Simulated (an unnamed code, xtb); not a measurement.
Relaxing a trial structure of CHFOSi−

The starting geometry of this gas-phase doublet has its atoms placed at random.

```yaml
atoms:
  - { symbol: C, position_ang: [-0.2723, -1.3915, -0.6287] }
  - { symbol: F, position_ang: [-0.6024, 1.9560, 0.0667] }
  - { symbol: O, position_ang: [-1.8348, -0.5725, 0.1186] }
  - { symbol: Si, position_ang: [1.1529, 0.6541, -0.6489] }
  - { symbol: H, position_ang: [-1.6023, 0.4498, 0.3449] }
```

Problem. One run relaxed it with r2SCAN-D4/def2-SVPD. What is a likely outcome?

Solution. It ends as `O/[C]=[Si-]\F`. Contacts that close: C1–O3 (1.92 → 1.37 Å), C1–Si4 (2.49 → 1.76 Å), F2–Si4 (2.30 → 1.76 Å).

The energy falls by 4.57 eV over 23 steps:

```
step  E − E(last) (eV)
   1             4.574
   3             0.452
   6             0.109
   8             0.065
  11             0.022
  13             0.010
  16             0.001
  18             0.000
  21             0.000
  23             0.000
```

Final geometry (Å):

| atom | x (Å) | y (Å) | z (Å) |
| --- | --- | --- | --- |
| C | -0.4443 | -0.5116 | -0.3408 |
| F | 0.1853 | 2.1883 | -0.4551 |
| O | -1.7963 | -0.6825 | -0.1859 |
| Si | 0.9197 | 0.5882 | -0.4990 |
| H | -2.0232 | -0.4865 | 0.7335 |

From the same start GFN2-xTB ends elsewhere, differing in F2–Si4 (2.06 against 1.76 Å here).

From so rough a start the end depends on the optimiser's path, so another program may land elsewhere. No frequencies were run, so the end isn't proven a minimum. Open shells are spin-unrestricted. Run with the unnamed code, 3.2 min on 2 threads of Arm Neoverse V1 (shared host).
